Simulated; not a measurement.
The mean radii <r> (bohr) of the occupied orbitals of an atom or ion are listed with their occupations. Method: scalar-relativistic Kohn-Sham, PBEsol, spin-polarised, spherical densities, finite nucleus; Fermi nuclear charge, rms radius of each element as measured or else 0.836 A^(1/3) + 0.57 fm; computed with a radial shooting solver on a logarithmic mesh with Libxc functionals.

| orbital | occ. | <r> |
|---|---|---|
| 1s up | 1 | 0.01260 |
| 1s down | 1 | 0.01260 |
| 2s up | 1 | 0.05285 |
| 2s down | 1 | 0.05285 |
| 2p up | 3 | 0.05000 |
| 2p down | 3 | 0.05000 |
| 3s up | 1 | 0.1365 |
| 3s down | 1 | 0.1364 |
| 3p up | 3 | 0.1419 |
| 3p down | 3 | 0.1419 |
| 3d up | 5 | 0.1294 |
| 3d down | 5 | 0.1294 |
| 4s up | 1 | 0.2929 |
| 4s down | 1 | 0.2929 |
| 4p up | 3 | 0.3172 |
| 4p down | 3 | 0.3171 |
| 4d up | 5 | 0.3271 |
| 4d down | 5 | 0.3269 |
| 4f up | 7 | 0.3163 |
| 4f down | 7 | 0.3159 |
| 5s up | 1 | 0.5786 |
| 5s down | 1 | 0.5771 |
| 5p up | 3 | 0.6367 |
| 5p down | 3 | 0.6356 |
| 5d up | 4 | 0.6947 |

Name the element and its charge. Open shells, if any, are filled with parallel spins first.

Answer. Z = 97, berkelium, charge +25: Bk25+ in [Xe] 4f14 5d4. The 1s radius gives Z: for a bare nucleus <r> = (2 gamma + 1)/(2Z) with gamma = sqrt(1 - (Z/c)^2), 0.01244 bohr for Z = 97, and screening makes it slightly larger (0.01260 here). The occupations add up to 72, and the charge is Z minus that.

Time and hardware: the calculation behind this took 0.28 s of wall time on one thread (processor not recorded).
